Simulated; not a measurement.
All-electron atom: Pa3+ in [Rn] 5f2. All-electron calculation, Dirac Kohn-Sham, PBE, spin-unpolarised, spherical densities, finite nucleus; open shells fill j = l - 1/2 first; Fermi nuclear charge, rms radius 5.6995 fm. Program: a radial shooting solver on a logarithmic mesh with Libxc functionals.

Normalised radial functions P(r) = r R(r) (large component), r in bohr:

r	5d3/2	5f7/2
0.0006365	0.0000	0.0000
0.0008558	0.0000	0.0000
0.001151	0.0001	0.0000
0.001547	0.0002	0.0000
0.00208	0.0003	0.0000
0.002796	0.0006	0.0000
0.003759	0.0013	0.0000
0.005014	0.0025	0.0000
0.006741	0.0050	0.0000
0.009063	0.0100	0.0001
0.01219	0.0200	0.0002
0.01638	0.0394	0.0005
0.02203	0.0751	0.0016
0.02961	0.1365	0.0043
0.0395	0.2279	0.0109
0.0531	0.3482	0.0268
0.0714	0.4553	0.0609
0.09599	0.4599	0.1246
0.1291	0.2529	0.2235
0.1735	-0.1763	0.3382
0.2333	-0.6001	0.4067
0.3111	-0.6251	0.3439
0.4183	-0.0631	0.0948
0.5624	0.7596	-0.2890
0.7562	1.2221	-0.6542
1.017	1.0549	-0.8420
1.367	0.5752	-0.8118
1.838	0.1994	-0.6326
2.451	0.0429	-0.4050
3.295	0.0046	-0.2011
4.43	0.0002	-0.0716
5.957	0.0000	-0.0156

5d3/2: eigenvalue -119.07 eV, 2 radial nodes at r = 0.156, 0.428 bohr, <r> = 0.892 bohr, 90 % of the charge inside 1.30 bohr. 5f7/2 (empty): eigenvalue -23.649 eV, 1 radial node at r = 0.453 bohr, <r> = 1.51 bohr, 90 % of the charge inside 2.44 bohr.

Time and hardware: the run behind this took 0.18 s of wall time on one thread (processor not recorded).
